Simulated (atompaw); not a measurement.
## Building the PAW (atompaw) potential for boron (PBEsol, scalar-relativistic).

atompaw 4.2.0.5 input, output lines left out:

```
B 5
GGA-PBESOL scalarrelativistic loggrid 1500 logderivrange -3 5 201
2 2 0 0 0 0
2 1 1
0 0 0
c
v
v
1
2.25 1.65 2.00 1.85
y
0.5
n
y
0.1
n
custom polynom vanderbiltortho gaussian
bessel
1.90
2.25
2.25
2.25
```

All-electron outer shells of the reference configuration (PBEsol, scalar-relativistic, ld1.x):

```tsv
shell	level (eV)	outermost node (bohr)	outermost maximum (bohr)
1s	-179.55	–	0.21
2s	-9.36	0.46	1.52
2p	-3.56	–	1.59
```

(1) Estimate the cutoffs (Ry, on a coarse ladder) from which the occupation-weighted sum of valence levels, in a spherical-Bessel basis at the reference potential, stays within 10 and 1 mRy of its value at 400 Ry.

(2) What does a ghost test show?

(3) Is the overlap operator S = 1 + Σ q|β⟩⟨β| positive definite (Bessel basis up to 400 Ry)?

(4) Which valence shell sets the plane-wave cutoff?

Answers

(1) 10 Ry and 15 Ry.

(2) No extra level below or beside the all-electron valence levels (s, p, d, f tested).

(3) Yes: its lowest eigenvalue is 0.40 (s channel).

(4) 2p: its level needs 12 Ry to come within 1 mRy, against 6 Ry for 2s.

Run time: the atompaw run behind this needed 0.82 s of wall time on one thread (processor not recorded).
